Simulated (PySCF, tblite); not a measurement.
Compound: C₈H₉NSi.
Atom-mapped SMILES: `[CH:1]#[C:2][C:3](=[CH2:4])[C:5](=[CH2:6])[SiH2:7][CH2:8][C:9]#[N:10]` (hydrogens: H11 on C1; H12, H13 on C4; H14, H15 on C6; H16, H17 on Si7; H18, H19 on C8)

Cartesian coordinates in Å at the GFN2-xTB level; atoms count from 1:
```xyz
19
C8H9NSi angstrom
C      3.8597    1.0479   -0.4900
C      2.8781    0.3856   -0.2928
C      1.7101   -0.3906   -0.0573
C      1.8501   -1.6758    0.2833
C      0.4109    0.2788   -0.2036
C      0.3610    1.5609   -0.5755
Si    -1.1538   -0.7256    0.1513
C     -2.6753    0.4093   -0.1262
C     -3.8670   -0.3371    0.1097
N     -4.8076   -0.9595    0.3041
H      4.7243    1.6173   -0.6616
H      2.8261   -2.1207    0.3816
H      1.0038   -2.3110    0.4721
H      1.2548    2.1316   -0.7761
H     -0.5699    2.0895   -0.6920
H     -1.1833   -1.1768    1.5477
H     -1.2733   -1.8596   -0.7728
H     -2.6584    1.2604    0.5557
H     -2.7001    0.7848   -1.1499
```

Computed with PBE0/pcSseg-1 in PySCF (dipole) on a GFN2-xTB geometry, gas phase.

Take the most abundant isotopes and a rigid rotor. The values belong to one conformer with, in the numbering `[CH:1]#[C:2][C:3](=[CH2:4])[C:5](=[CH2:6])[SiH2:7][CH2:8][C:9]#[N:10]`, C2–C3–C5–C6 2°, C3–C5–Si7–C8 180°, C5–Si7–C8–C9 179°.

Give the principal moments of inertia and the rotational constants in GHz.

Ia = 138.26, Ib = 1044.18, Ic = 1173.30 u·Å²; 505379 MHz·u·Å²/I gives 3655, 484.0 and 430.7 MHz, that is A = 3.6552, B = 0.4840, C = 0.4307 GHz.

Classify the top.

A near-prolate asymmetric top; Ray's κ = -0.967.

What does the inertial defect say?

Not planar: Δ = Ic − Ia − Ib = -9.14 u·Å². For a rigid frame Δ = −2 Σ m c², so Σ m c² = 4.57 u·Å² lies off the ab plane: 4.54 from hydrogen and 0.03 from heavier atoms. The atom farthest from that plane is 1.24 Å away.

Give the other two planar moments, Paa and Pbb, and the rms extents of the mass along the axes.

Paa = Σ m a² = (Ib + Ic − Ia)/2 = 1039.60 and Pbb = Σ m b² = (Ia + Ic − Ib)/2 = 133.69 u·Å². With the mass M = 147.05 u, the rms extents √(P/M) along a, b and c are 2.66, 0.95, 0.18 Å.

List the rotational levels J(Ka,Kc) to J = 4 (MHz).

Above 0(0,0):
J = 1: 1(0,1) 915, 1(1,1) 4086, 1(1,0) 4139
J = 2: 2(0,2) 2744, 2(1,2) 5862, 2(1,1) 6022, 2(2,1) 15535, 2(2,0) 15536
J = 3: 3(0,3) 5485, 3(1,3) 8526, 3(1,2) 8846, 3(2,2) 18280, 3(2,1) 18283, 3(3,1) 34269, 3(3,0) 34269
J = 4: 4(0,4) 9137, 4(1,4) 12077, 4(1,3) 12610, 4(2,3) 21938, 4(2,2) 21948, 4(3,2) 37929, 4(3,1) 37930, 4(4,1) 60313, 4(4,0) 60313

Predict some low-J microwave lines.

The dipole components are |μa| = 4.20 D, |μb| = 1.73 D, |μc| = 0.02 D. Intensities carry the squares of the components, which stand as 1.00 : 0.17 : 0.00 (a : b : c). Some lines, for components of 0.1 D or more:

```csv
type,branch,"J(Ka,Kc)",MHz,lower level (cm⁻¹)
a,Q,"3(1,2) ← 3(1,3)",320,0.284
a,Q,"4(1,3) ← 4(1,4)",533,0.403
b,R,"4(0,4) ← 3(1,3)",611,0.284
a,R,"2(1,1) ← 1(1,0)",1883,0.138
b,Q,"4(1,3) ← 4(0,4)",3472,0.305
a,R,"4(0,4) ← 3(0,3)",3652,0.183
a,R,"4(3,2) ← 3(3,1)",3660,1.143
a,R,"4(2,2) ← 3(2,1)",3665,0.610
a,R,"4(1,3) ← 3(1,2)",3764,0.295
b,R,"1(1,1) ← 0(0,0)",4086,0.000
b,R,"2(1,2) ← 1(0,1)",4947,0.031
b,R,"4(1,4) ← 3(0,3)",6592,0.183
b,Q,"4(2,2) ← 4(1,3)",9338,0.421
b,Q,"3(2,1) ← 3(1,2)",9437,0.295
b,Q,"2(2,0) ← 2(1,1)",9514,0.201
b,Q,"4(2,3) ← 4(1,4)",9861,0.403
b,R,"2(2,1) ← 1(1,0)",11396,0.138
b,R,"2(2,0) ← 1(1,1)",11450,0.136
b,R,"3(2,2) ← 2(1,1)",12258,0.201
b,R,"3(2,1) ← 2(1,2)",12421,0.196
b,Q,"4(3,1) ← 4(2,2)",15981,0.732
b,Q,"3(3,1) ← 3(2,2)",15990,0.610
b,Q,"4(3,2) ← 4(2,3)",15991,0.732
b,R,"4(3,2) ← 3(2,1)",19646,0.610
b,Q,"4(4,0) ← 4(3,1)",22384,1.265
b,R,"4(4,1) ← 3(3,0)",26044,1.143
b,R,"4(4,0) ← 3(3,1)",26044,1.143
```

Its lowest GFN2-xTB frequency is 7 cm⁻¹, too small to tell a flat minimum from a shallow saddle. These are rigid-rotor constants of the computed structure; measured ground-state constants (B0) also hold zero-point vibration. Quadrupole hyperfine structure (14N) is left out.

The run took 81 s of wall time on one thread of an Arm Neoverse N1, on a shared host, and the process peaked at 1.0 GiB of memory. This is the PBE0/pcSseg-1 job that gave the dipole, with the shieldings it also computed.
